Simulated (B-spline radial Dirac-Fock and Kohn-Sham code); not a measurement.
These are calculated numbers from a radial atomic solver; the model is Dirac-Fock ΔSCF + Breit + QED. No correlation.

Q: Identify the element and charge state from the binding energies below (tabulated ground configuration; the least bound level is included).

```csv
level,binding energy (eV)
K,29434.0
L1,6472.5
"L2,3",6106.0
```

A: Cd³⁹⁺: Z = 48 with 9 electrons, [He] 2s2 2p5. The hydrogen-like estimate √(E/Ry) = 46.5 for the K level lies 1.5 below Z (screening lowers it, relativity raises it); the outermost level, at 6106.0 eV, fixes the charge.

Q: An atom or ion in its tabulated ground configuration has these computed binding energies (the last is its least bound level). Which is it?

```tsv
level	binding energy (eV)
2s	5570.8
2p3/2	4934.5
3p1/2	1296.0
3p3/2	1238.5
3d3/2	993.2
4p1/2	458.9
4d	362.0
```

A: I¹⁵⁺: Z = 53 with 38 electrons, [Kr] 4d2.

Q: An atom or ion in its tabulated ground configuration has these computed binding energies (the last is its least bound level). Which is it?

```
level  binding energy (eV)
   2s              26220.6
2p3/2              20106.6
3d3/2               4687.6
4p3/2               1496.2
4f5/2                737.5
5d3/2                329.7
   5f                183.3
```

A: Cf¹¹⁺: Z = 98 with 87 electrons, [Xe] 4f14 5d10 5f5 6s2 6p2.

Q: An atom or ion in its tabulated ground configuration has these computed binding energies (the last is its least bound level). Which is it?

```
level  binding energy (eV)
    K              21083.4
   L1               3933.8
   L2               3694.6
   L3               3587.9
   M1               1379.8
   M2               1286.5
   M3               1263.1
```

A: Mo²⁴⁺: Z = 42 with 18 electrons, [Ne] 3s2 3p6. The hydrogen-like estimate √(E/Ry) = 39.4 for the K level lies 2.6 below Z (screening lowers it, relativity raises it); the outermost level, at 1263.1 eV, fixes the charge.
